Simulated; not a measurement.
Values are calculated unless marked as measured or tabulated.
Neutral rhenium, configuration [Xe] 4f14 5d4 6s2 6p1 (not the ground configuration). Level of theory: Dirac Kohn-Sham, BLYP, spin-unpolarised, spherical densities, finite nucleus; open shells fill j = l - 1/2 first; Fermi nuclear charge, rms radius 5.3698 fm (a radial shooting solver on a logarithmic mesh with Libxc functionals).

Radial electron density D(r) = 4 pi r^2 rho(r):

```
   r/bohr * D(r) (the largest magnitude, 137, reaches the edge; | marks zero)
 0.001743 |       *
 0.002045 |        *
 0.002381 |           *
 0.002794 |             *
 0.003279 |                *
 0.003848 |                    *
 0.004516 |                        *
 0.005299 |                            *
 0.006219 |                                *
 0.007298 |                                   *
 0.008564 |                                       *
  0.01005 |                                         *
  0.01179 |                                          *
  0.01384 |                                          *
  0.01624 |                                        *
  0.01906 |                                      *
  0.02237 |                                     *
  0.02625 |                                     *
  0.03056 |                                       *
  0.03586 |                                            *
  0.04208 |                                                 *
  0.04938 |                                                     *
  0.05795 |                                                      *
    0.068 |                                                   *
   0.0798 |                                              *
  0.09365 |                                          *
   0.1099 |                                           *
    0.129 |                                               *
   0.1513 |                                                  *
   0.1776 |                                               *
   0.2084 |                                      *
   0.2446 |                             *
    0.287 |                         *
   0.3368 |                            *
   0.3921 |                              *
   0.4601 |                             *
     0.54 |                       *
   0.6337 |                *
   0.7436 |          *
   0.8727 |       *
    1.024 |      *
    1.202 |    *
     1.41 |   *
    1.655 | *
    1.942 | *
    2.279 |*
    2.675 |*
    3.139 |*
    3.683 *
    4.322 *
    5.032 *
    5.905 *
    6.929 *
    8.132 *
    9.543 *
     11.2 *
    13.14 *
```

D(r) has 4 maxima, at r = 0.0123, 0.0557, 0.154, 0.408 bohr, and minima at 0.0240, 0.0998, 0.289 bohr, inside which lie 2.03, 11.10, 29.95 electrons.

The run behind this took 0.17 s on one thread of Arm Neoverse V2. The host was shared with other jobs, which can slow a run.
